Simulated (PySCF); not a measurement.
H$_{6}$BP, charge -1, doublet, at a GFN2-xTB geometry (a state made from the parent by changing its charge; the spin is typed, not shown lowest) (in this run its highest filled SCF level lies above zero, so its values depend strongly on the basis, on diffuse functions most of all); SVWN5/6-31G** run with PySCF.

Input for PySCF:
```python
from pyscf import gto, scf, dft

mol = gto.Mole()
mol.atom = '''
    B     0.359092    1.092579    0.709708
    H     1.497031    1.004533    1.103389
    H     0.224572    2.014918   -0.057943
    H    -0.426166    1.128521    1.626417
    P    -0.086713   -0.515713   -0.305301
    H     0.265643   -0.118857   -1.739069
    H    -1.417698   -0.312391   -0.677803
    H    -0.638154   -1.443922    0.775986
'''
mol.basis = '6-31g**'
mol.charge = -1
mol.spin = 1
mol.verbose = 4
mol.build()

mf = dft.UKS(mol)
mf.xc = 'lda,vwn'
mf.kernel()
```

What the program printed (banner, timings and long lists left out):

```
PySCF version 2.14.0

[INPUT] verbose = 4
[INPUT] num. atoms = 8
[INPUT] num. electrons = 27
[INPUT] charge = -1
[INPUT] spin (= nelec alpha-beta = 2S) = 1
[INPUT] symmetry False subgroup None
[INPUT] Mole.unit = angstrom
[INPUT] Symbol           X                Y                Z      unit          X                Y                Z       unit  Magmom
[INPUT]  1 B      0.359092000000   1.092579000000   0.709708000000 AA    0.678585533522   2.064675079451   1.341153748413 Bohr   0.0
[INPUT]  2 H      1.497031000000   1.004533000000   1.103389000000 AA    2.828978589984   1.898292253088   2.085103018858 Bohr   0.0
[INPUT]  3 H      0.224572000000   2.014918000000  -0.057943000000 AA    0.424379575246   3.807643183456  -0.109496400836 Bohr   0.0
[INPUT]  4 H     -0.426166000000   1.128521000000   1.626417000000 AA   -0.805337023601   2.132595615820   3.073482694337 Bohr   0.0
[INPUT]  5 P     -0.086713000000  -0.515713000000  -0.305301000000 AA   -0.163863821439  -0.974556328878  -0.576935275556 Bohr   0.0
[INPUT]  6 H      0.265643000000  -0.118857000000  -1.739069000000 AA    0.501992516908  -0.224607177987  -3.286364121721 Bohr   0.0
[INPUT]  7 H     -1.417698000000  -0.312391000000  -0.677803000000 AA   -2.679060947344  -0.590333433779  -1.280862036409 Bohr   0.0
[INPUT]  8 H     -0.638154000000  -1.443922000000   0.775986000000 AA   -1.205936285296  -2.728617125234   1.466401016497 Bohr   0.0

nuclear repulsion = 58.1481456966782
number of shells = 32
number of NR pGTOs = 120
number of NR cGTOs = 62
basis = 6-31g**
ecp = {}

******** <class 'pyscf.dft.uks.UKS'> ********
method = UKS
initial guess = minao
damping factor = 0
level_shift factor = 0
DIIS = <class 'pyscf.scf.diis.CDIIS'>
diis_start_cycle = 1
diis_space = 8
diis_damp = 0
SCF conv_tol = 1e-09
SCF conv_tol_grad = None
SCF max_cycles = 50
direct_scf = True
direct_scf_tol = 1e-13
number electrons alpha = 14  beta = 13
XC library pyscf.dft.libxc version 7.1.2
    S. Lehtola, C. Steigemann, M. J. T. Oliveira, and M. A. L. Marques,  SoftwareX 7, 1–5 (2018)
XC functionals = lda,vwn
    P. A. M. Dirac,  Math. Proc. Cambridge Philos. Soc. 26, 376 (1930)
    F. Bloch,  Z. Phys. 57, 545 (1929)
    S. H. Vosko, L. Wilk, and M. Nusair,  Can. J. Phys. 58, 1200 (1980)
radial grids:
    Treutler-Ahlrichs [JCP 102, 346 (1995); DOI:10.1063/1.469408] (M4) radial grids

becke partition: Becke, JCP 88, 2547 (1988); DOI:10.1063/1.454033
pruning grids: <function nwchem_prune>
grids dens level: 3
symmetrized grids: False
atomic radii adjust function: <function treutler_atomic_radii_adjust>
small_rho_cutoff = 0
Set gradient conv threshold to 3.16228e-05
tot grids = 92080
init E= -367.904856814353

cycle= 1 E= -367.990019317858  delta_E= -0.0852  |g|= 0.388  |ddm|= 1.91
cycle= 2 E= -367.877505218076  delta_E= 0.113  |g|= 0.532  |ddm|= 1.72
cycle= 3 E= -368.10360490155  delta_E= -0.226  |g|= 0.0339  |ddm|= 1.15
cycle= 4 E= -368.104421086862  delta_E= -0.000816  |g|= 0.0126  |ddm|= 0.114
cycle= 5 E= -368.104545194088  delta_E= -0.000124  |g|= 0.00278  |ddm|= 0.0358
cycle= 6 E= -368.104550506615  delta_E= -5.31e-06  |g|= 0.00085  |ddm|= 0.00632
cycle= 7 E= -368.104551002518  delta_E= -4.96e-07  |g|= 0.000226  |ddm|= 0.00194
cycle= 8 E= -368.104551040976  delta_E= -3.85e-08  |g|= 6.61e-05  |ddm|= 0.000699
cycle= 9 E= -368.104551044456  delta_E= -3.48e-09  |g|= 9.08e-06  |ddm|= 0.000143
cycle= 10 E= -368.10455104454  delta_E= -8.48e-11  |g|= 2.76e-06  |ddm|= 3.33e-05
Extra cycle  E= -368.104551044543  delta_E= -3.01e-12  |g|= 2.1e-06  |ddm|= 1.45e-05
converged SCF energy = -368.104551044543  <S^2> = 0.7521685  2S+1 = 2.0021673
```
